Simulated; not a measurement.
Si4C4⁻. Total charge -1; doublet. Geometry r2SCAN-D4/def2-SVPD.

```xyz
8

Si   -0.976    0.486   -1.658
Si   -0.512   -0.971    1.959
Si    0.751    1.976   -2.237
Si   -0.589   -1.889   -0.828
C     0.574    0.969    0.688
C    -0.301   -2.314    0.833
C     0.417    1.298   -0.611
C     0.637    0.446    1.853
```

HSE06 is defined as in plane-wave codes, on full-range PBE exchange. The structure comes from a short search, and lower isomers may exist.

(1) Estimate the α-spin orbital energies around the gap (eV) with PBE-D4/def2-SVPD, PBE-D4/def2-TZVPD, r2SCAN-D4/def2-TZVPD, PBE0-D4/def2-SVPD, HSE06-D4/def2-TZVPD.

## Answers

(1) 
```tsv
orbital	PBE-D4/def2-SVPD	PBE-D4/def2-TZVPD	r2SCAN-D4/def2-TZVPD	PBE0-D4/def2-SVPD	HSE06-D4/def2-TZVPD
HOMO−9	-4.93	-4.92	-5.27	-6.29	-5.84
HOMO−8	-4.60	-4.61	-4.95	-5.92	-5.50
HOMO−7	-3.98	-4.04	-4.33	-5.21	-4.85
HOMO−6	-3.55	-3.57	-3.88	-4.76	-4.39
HOMO−5	-2.63	-2.62	-2.88	-3.67	-3.24
HOMO−4	-2.30	-2.30	-2.52	-3.25	-2.85
HOMO−3	-1.96	-1.96	-2.17	-2.88	-2.49
HOMO−2	-1.60	-1.63	-1.79	-2.49	-2.13
HOMO−1	-1.33	-1.37	-1.60	-2.25	-1.90
HOMO	-0.89	-0.92	-1.11	-1.68	-1.35
LUMO	0.70	0.64	0.69	1.34	0.93
LUMO+1	0.82	0.76	0.81	1.48	1.07
LUMO+2	1.34	1.28	1.38	2.04	1.61
LUMO+3	1.72	1.66	1.76	2.40	1.98
LUMO+4	2.35	2.22	2.40	3.10	2.58
LUMO+5	2.63	2.47	2.80	3.36	2.80
β HOMO	-1.09	-1.13	-1.23	-1.75	-1.44
β LUMO	-0.32	-0.35	-0.22	0.34	-0.04
```

Run times: 5 timed runs behind this (inputs of 8 atoms) needed 5.5 to 42 s of wall time each (median 14 s), on 4 threads of Arm Neoverse V2. Among them: PBE-D4/def2-SVPD single point, 5.5 s; PBE0-D4/def2-SVPD single point, 10 s; PBE-D4/def2-TZVPD single point, 14 s; r2SCAN-D4/def2-TZVPD single point, 42 s. This isn't a like-for-like benchmark. The hosts were shared, so the times are rough. The program was a development build.
